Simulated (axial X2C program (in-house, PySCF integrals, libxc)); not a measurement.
**Which molecule has these constants?**

All values come from calculations with an in-house relativistic program for diatomic molecules, spin-free (one-electron X2C) or two-component (2c: spin–orbit coupling with atomic mean-field Coulomb and Gaunt terms, which also bring small scalar terms), in Dyall basis sets with cores contracted in-house; open shells are unrestricted.

A two-component PBE0 calculation in a Dyall 3-zeta basis gave Re = 1.686 Å, ωe = 2086.6 cm⁻¹, De = 2.03 eV, dipole magnitude 0.60 D, Ω = 2.

**Question.** Which molecule is it?
A. BhH
B. MnH
C. ReH
D. TcH

**Answer.** A. The others have TcH 1.647 Å and 1858.9 cm⁻¹ (Ω = 3); ReH 1.628 Å and 2119.8 cm⁻¹ (Ω = 2); MnH 1.722 Å and 1555.0 cm⁻¹ (Ω = 3).

Each entry is the lowest single determinant of a limited PBE0 search at one distance. De goes to single-determinant-based atoms at the same level (for ions the charge split of lowest energy) and is withheld (n/a) where an atom does not fit its ground term or J level. Main or longest-lived isotopes. One determinant is a doubtful description, or other states lie close, for BhH, TcH, ReH, MnH; these need not be ground states, and all values refer to the states named. Some open-shell Ω = 0 determinants are out of reach, so the Ω given for BhH, TcH, ReH, MnH need not be the lowest component. With several unpaired electrons the Ω given is that of one determinant, not necessarily of the lowest component. The functionals have no current term, which raises determinants with orbital currents.

Cost: 4 timed runs behind this (inputs of 2 atoms) took 4.2 to 18 s of wall time each, on one thread of Arm Neoverse V1 or Arm Neoverse V2 (where recorded). Some hosts were shared with other jobs, which can slow a run.
